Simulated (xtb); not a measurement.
FGa, triplet, geometry from GFN2-xTB (such geometries of metal compounds can be far from the true shape) (the spin is typed, not shown lowest).

Here is a job for xtb.
```
$ xtb mol.xyz --gfn 1 --uhf 2 --alpb methanol --json

# file mol.xyz
2

Ga    -0.00000000    -0.00000000    -0.43599882
F      0.00000000     0.00000000     1.50177370
```

Question: What partial charges in atom order does GFN1-xTB with ALPB(methanol) (xtb) give?

Answer: Ga1 0.32, F2 -0.32

Question: What is the computed dipole moment (GFN1-xTB with ALPB(methanol))?

Answer: 3.45 D

Question: What total energy does GFN1-xTB with ALPB(methanol) give?

Answer: -6.2513 Eh
